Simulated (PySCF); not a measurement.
# Two-dimensional NMR puzzle

Compound of formula C4H6ClF3Si. Correlations simulated from computed shifts and the bond graph:

HSQC (one-bond C–H):
```
  δH    δC
4.37  55.8
2.34  30.6
2.28  30.6
```

COSY cross peaks (H two or three bonds apart, from the bond graph; peaks can be absent where the dihedral angle is near 90°):
```
  δH    δH
4.70  2.34
4.70  2.28
4.37  2.34
4.37  2.28
2.34  2.28
```

HMBC (two and three bonds, from the bond graph):
```
  δH                 δC
4.70  138.1, 55.8, 30.6
4.37               30.6
2.34  138.1, 55.8, 30.6
2.28  138.1, 55.8, 30.6
```

Carbons without hydrogens: δ 138.1.

Gas phase, one conformer, no relativistic terms, equivalent nuclei averaged. GFN2-xTB geometry; GIAO PBE0/pcSseg-1 shieldings; PySCF 2.14.

Scale: TMS for $^{1}$H (σref 31.72), $^{13}$C (σref 186.93) (reference shieldings calculated alike).

Exchangeable hydrogens are left out of these lists.

Which molecule is this?

Answers

SMILES FC(F)(F)[Si@H]1C[C@@H](Cl)C1.

Atom-mapped SMILES (the numbers label the heavy atoms): `[F:1][C:2]([F:3])([F:4])[Si@H:5]1[CH2:6][C@@H:7]([Cl:8])[CH2:9]1`. Hydrogens are named by the atom that carries them. Ha(C6), Ha(C9) are cis to C2 on the ring; Hb(C6), Hb(C9) are trans to C2 on the ring.

- δC 138.1 is C2, a CF3 carbon.
- δC 55.8 is C7, an sp3 CH bonded to Cl (δH 4.37).
- δC 30.6 is C6/C9, an sp3 CH2 bonded to Si (δH 2.28, 2.34).
- HMBC from δH 4.70 reaches the proton-free carbon C2.
- HMBC from δH 2.34 reaches the proton-free carbon C2.
- HMBC from δH 2.28 reaches the proton-free carbon C2.
- COSY links 4.70–2.34, 4.70–2.28, 4.37–2.34, 4.37–2.28, 2.34–2.28.

The shifts were computed for this structure.

Carbons that carry Cl, above all several Cl atoms, come out too deshielded, partly because spin–orbit coupling is missing. Shifts are as computed. Against solution values, carbons near 30 ppm lie about +3 ppm off and those near 130 ppm about +5 ppm; carbons on Cl a further +6 ppm. Of 1309 compounds with measured shifts, 239 miss one by over three times the rms of a fit or turn the order of signals round; such compounds aren't used in these exercises.

The PBE0/pcSseg-1 NMR shielding run behind this (15 atoms in its input) needed 73 s of wall time on one thread of Arm Neoverse N1, with a peak memory of 0.86 GiB. The host was shared with other jobs, which can slow a run.
